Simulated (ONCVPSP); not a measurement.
## u(r) = r·R(r): atom against pseudo-atom (Po)

Columns: radius, all-electron u(r) and pseudo u(r) of the 5p shell (level -106.13 eV) of polonium in the configuration [Kr] 4d10 4f14 5s2 5p6 5d10 6s2 6p4; Wu-Cohen, scalar-relativistic, ONCV scheme, ONCVPSP 4.0.1.

| r (bohr) | all-electron | pseudo |
| --- | --- | --- |
| 0.098 | 0.3676 | 0.0449 |
| 0.195 | -0.0160 | 0.1698 |
| 0.292 | -0.6696 | 0.3541 |
| 0.390 | -0.4672 | 0.5704 |
| 0.488 | 0.1334 | 0.7833 |
| 0.585 | 0.6903 | 0.9611 |
| 0.682 | 1.0534 | 1.0848 |
| 0.780 | 1.2191 | 1.1445 |
| 0.878 | 1.2341 | 1.1394 |
| 0.975 | 1.1559 | 1.0803 |
| 1.072 | 1.0299 | 0.9822 |
| 1.170 | 0.8853 | 0.8606 |
| 1.268 | 0.7421 | 0.7317 |
| 1.365 | 0.6121 | 0.6086 |
| 1.463 | 0.4969 | 0.4961 |
| 1.560 | 0.4000 | 0.3998 |
| 1.658 | 0.3186 | 0.3185 |
| 1.755 | 0.2526 | 0.2525 |
| 1.852 | 0.1992 | 0.1992 |
| 1.950 | 0.1561 | 0.1560 |
| 2.047 | 0.1221 | 0.1221 |
| 2.145 | 0.0950 | 0.0950 |
| 2.242 | 0.0740 | 0.0739 |
| 2.340 | 0.0573 | 0.0573 |
| 2.438 | 0.0443 | 0.0443 |
| 2.535 | 0.0343 | 0.0343 |

Problem. How many radial nodes do the two functions have?

Solution. The all-electron 5p function has n − l − 1 = 3 (the table is too coarse to show those close to the nucleus); the pseudo-wave has 0, since the states of the same l below it are removed with the core.

Problem. At about which radius was the pseudo-wave matched?

Solution. 1.65 bohr, where the columns begin to agree (steps of 0.10 bohr).

Problem. Is the pseudo-wave norm-conserving?

Solution. Yes: the ONCV scheme keeps the norm inside the radius equal to the all-electron one, which fixes the energy derivative of the logarithmic derivative at the level.

Run time: the ONCVPSP run behind this needed 5.2 s of wall time on one thread (processor not recorded).
